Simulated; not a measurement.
Reactions of C10H8O, SMILES `Oc1ccc2ccccc2c1`.

Computed with an electronic-structure code on PBE0-D4/def2-TZVP structures; ΔE is electronic, products minus reactants. CBS: MP2 limit from def2 TZ/QZ plus the TZ coupled-cluster correction, frozen cores. This one scheme is used for every species, atoms too. DFT in def2-TZVPP. Open shells (•) are unrestricted, without spin–orbit coupling. Spin–orbit coupling would lower the free atoms: a little for C, O. Elements past krypton have def2 core potentials. Bonds to I are less sure, by a few kJ/mol each and by 10 to 20 or more in all where they break to atoms, as the def2 sets lack core-valence functions. One conformer a species, not always the lowest.

```
                                          reaction  CCSD(T)/CBS(def2) (kJ/mol)
`Oc1ccc2ccccc2c1` + HCl → `Clc1ccc2ccccc2c1` + H₂O                         -11
  `Oc1ccc2ccccc2c1` + HI → `Ic1ccc2ccccc2c1` + H₂O                         -29
             `Oc1ccc2ccccc2c1` → `Oc1cccc2ccccc12`                           3
             `Oc1ccc2ccccc2c1` → 10 C• + 8 H• + O•                           ?
```

(1) Fill in the missing values. (Best estimate.)

Largest T1 diagnostic: 0.011, for `Oc1cccc2ccccc12`.

Results:

(1) The calculation gave: `Oc1ccc2ccccc2c1` → 10 C• + 8 H• + O•: +9451.4 kJ/mol.

Wall times of runs on species here (2 to 19 atoms): PBE0-D4/def2-TZVP vibrational analysis (3 runs), 0.8 to 3.6 s each on 2 threads; CCSD(T)/def2-TZVPP single point (7 runs), 0.25 to 64 s each on 2 to 4 threads, plus one NVIDIA H100 GPU for 4 of the runs. The processor was AMD EPYC 7R13 (where recorded). Some hosts and some GPUs were shared, so the times are rough. The program was a development build.
